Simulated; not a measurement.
`CN[C](O)(F)[GaH2]` + `OCC(F)(F)F` → `FC(F)(F)C[O][GaH2]` + `CNC(O)F`  (ligand exchange at a Ga–C bond)

Program: an electronic-structure code. Geometries: PBE0-D4/def2-TZVP. ΔE: electronic, gas phase. CBS: MP2 limit from def2 TZ/QZ plus the TZ coupled-cluster correction, frozen cores. Functionals use def2-TZVPP. B3LYP here is the variant with VWN-RPA as its local correlation; programs differ in this. For Ga outer-core shells are correlated without core-valence functions, which leaves a few kJ/mol of doubt a bond. Scalar relativity is left out up to krypton. One conformer a species, not always the lowest.

```json
{"level": "B3LYP", "ΔE (kJ/mol)": "-114.8"}
{"level": "MP2/def2-QZVPP", "ΔE (kJ/mol)": "-116.7"}
```

**Question.** What does CCSD(T)/CBS give? (Best estimate.)

**Answer.** Computed: -111.8 kJ/mol. The listed levels differ from it by -3.0, -4.9 kJ/mol.

Largest T1 diagnostic among the species: 0.014.

In def2-TZVPP, CCSD(T) changes the Hartree–Fock value by +16.5 kJ/mol (the triples alone add +1.7 kJ/mol) and MP2 changes it by +14.3 kJ/mol. From PBE to PBE0 (25 % exact exchange), in def2-TZVPP and without D4, ΔE moves by −4.8 kJ/mol.

CCSD(T)/CBS has its own doubt, a few kJ/mol and more with outer-core shells, so smaller differences from it don't rank the levels.

Wall times of runs on species here: PBE0-D4/def2-TZVP vibrational analysis (3 runs), 39 s to 4.6 min each. They ran on 2 to 4 threads of various AMD EPYC and Arm Neoverse processors, plus one NVIDIA H100 GPU for one of the runs. Shared hosts and GPUs; development build.
